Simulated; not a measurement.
Two isomers of C2H7FOSi: A = `C[SiH2]OCF`, B = `FCCO[SiH3]`.

Calculated with an electronic-structure code (gas phase, PBE0-D4/def2-TZVP geometries, no zero-point term in ΔE). CBS: MP2 limit from def2 TZ/QZ plus the TZ coupled-cluster correction, frozen cores. Functionals use def2-TZVPP. One conformer a species, not always the lowest.

(1) Which is lower in electronic energy at CCSD(T)/CBS, and by how much? (Estimate.)

(2) Give E(B) − E(A) in kcal/mol with BLYP-D4, ωB97M-V, HF/def2-TZVPP, r2SCAN-D4, CCSD(T)/def2-TZVPP, B2PLYP, CCSD(T)/def2-SVP. (Best estimate.)

(3) Does the order hold for the free energy at 298.15 K (harmonic terms from PBE0-D4)? (An estimate is asked.)

Largest T1 diagnostic: 0.011.

## Answers

(1) The calculation gave: A, by 18.3 kcal/mol.

(2) The program gave: BLYP-D4 18.1, ωB97M-V 18.9, HF/def2-TZVPP 16.4, r2SCAN-D4 19.6, CCSD(T)/def2-TZVPP 18.1, B2PLYP 18.2, CCSD(T)/def2-SVP 16.4. None reverses the order clearly.

(3) The program gave: Yes: G(B) − G(A) = +17.4 kcal/mol, for one conformer each. Modes under 60 cm⁻¹, often nearly free rotors, make the harmonic entropy too high.

At CCSD(T), def2-SVP lies −1.8 kcal/mol from the extrapolated value and def2-TZVPP −0.1 kcal/mol. Leaving LDA and LC-ωPBE aside and taking each functional with its dispersion term where it has one, the values, not all of them listed here, spread over 1.6 kcal/mol, from CAM-B3LYP-D4 to r2SCAN-D4.

Wall-clock times of runs on species here (12 atoms): BLYP-D4/def2-TZVPP single point (2 runs), 2 to 2.4 s each; r2SCAN-D4/def2-TZVPP single point (2 runs), 4.2 to 6 s each; B97M-V/def2-TZVPP single point (2 runs), 7.5 to 12 s each; CCSD(T)/def2-TZVPP single point (2 runs), 1.9 to 4.4 min each. They ran on 4 threads of Arm Neoverse V1 or Intel Xeon Platinum 8175M. The hosts were shared, and the program was a development build.
